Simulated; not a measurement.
All-electron atom: Pa+ in [Rn] 5f2 7s2.

Method: Dirac Kohn-Sham, PBE, spin-unpolarised, spherical densities, point nucleus; open shells fill j = l - 1/2 first; computed with a radial shooting solver on a logarithmic mesh with Libxc functionals.

Energy parts (eV):
| part | energy |
|---|---|
| total | -742920.88 |
| kinetic | 906410.93 |
| electron-nucleus | -1913621.83 |
| Hartree | 277050.18 |
| exchange-correlation | -12760.16 |

Orbitals (lengths in bohr, moments of r in powers of bohr; <r^-3> diverges for s and p1/2; r(90%) holds 90 % of the orbital's charge):
| orbital | occ. | eigenvalue (eV) | <1/r> | r(90%) | <r^-3> | small-component weight |
|---|---|---|---|---|---|---|
| 1s1/2 | 2 | -112800.8 | 120.7 | 0.0256 | - | 1.24e-01 |
| 2s1/2 | 2 | -20983.41 | 30.41 | 0.0908 | - | 2.93e-02 |
| 2p1/2 | 2 | -20221.16 | 30.30 | 0.0788 | - | 2.94e-02 |
| 2p3/2 | 4 | -16593.56 | 22.50 | 0.0922 | 33950 | 2.49e-02 |
| 3s1/2 | 2 | -5280.956 | 11.07 | 0.221 | - | 1.00e-02 |
| 3p1/2 | 2 | -4935.846 | 10.96 | 0.213 | - | 9.97e-03 |
| 3p3/2 | 4 | -4102.424 | 8.902 | 0.238 | 8381 | 8.66e-03 |
| 3d3/2 | 4 | -3556.039 | 8.805 | 0.213 | 1489 | 8.56e-03 |
| 3d5/2 | 6 | -3386.078 | 8.386 | 0.220 | 1153 | 8.23e-03 |
| 4s1/2 | 2 | -1340.363 | 4.739 | 0.466 | - | 3.62e-03 |
| 4p1/2 | 2 | -1185.633 | 4.624 | 0.470 | - | 3.51e-03 |
| 4p3/2 | 4 | -969.6079 | 3.916 | 0.521 | 2195 | 3.01e-03 |
| 4d3/2 | 4 | -723.1933 | 3.735 | 0.531 | 364.8 | 2.80e-03 |
| 4d5/2 | 6 | -683.3708 | 3.588 | 0.546 | 275.1 | 2.68e-03 |
| 4f5/2 | 6 | -359.8750 | 3.315 | 0.559 | 67.23 | 2.34e-03 |
| 4f7/2 | 8 | -349.6107 | 3.260 | 0.567 | 63.01 | 2.29e-03 |
| 5s1/2 | 2 | -300.2223 | 2.090 | 0.964 | - | 1.14e-03 |
| 5p1/2 | 2 | -240.8597 | 1.976 | 1.01 | - | 1.05e-03 |
| 5p3/2 | 4 | -190.6404 | 1.716 | 1.13 | 508.2 | 8.80e-04 |
| 5d3/2 | 4 | -104.0649 | 1.490 | 1.30 | 68.97 | 6.91e-04 |
| 5d5/2 | 6 | -96.6695 | 1.436 | 1.34 | 51.29 | 6.54e-04 |
| 6s1/2 | 2 | -52.5861 | 0.8798 | 2.14 | - | 2.76e-04 |
| 6p1/2 | 2 | -35.6120 | 0.7775 | 2.43 | - | 2.20e-04 |
| 6p3/2 | 4 | -27.3717 | 0.6712 | 2.77 | 80.42 | 1.71e-04 |
| 7s1/2 | 2 | -9.7184 | 0.3342 | 5.39 | - | 4.51e-05 |
| 5f5/2 | 2 | -9.6573 | 0.8756 | 2.52 | 4.996 | 2.65e-04 |
| 5f7/2 | 0 | -8.9421 | 0.8510 | 2.62 | 4.530 | 2.52e-04 |

The highest occupied level is 5f5/2 at -9.657 eV. Summed over all electrons, <r^2> = 85.32 bohr^2, which gives a Langevin (diamagnetic) susceptibility term of -67.6 x 10^-6 cm^3/mol. The density falls to 0.001 e/bohr^3 at r = 5.03 bohr. For comparison, the ionisation energy in NIST's Atomic Spectra Database is 11.9 eV (semi-empirical). In exact Kohn-Sham theory the highest level is minus the ionisation energy, but local and semilocal functionals leave it too shallow, through self-interaction and a potential that decays too fast; potentials with the right tail come closer.

Beside tabulated values, note that spin-unpolarised runs miss the spin-polarisation part of the exchange energy of open shells.

Time and hardware: the run behind this took 0.21 s on one thread (processor not recorded).
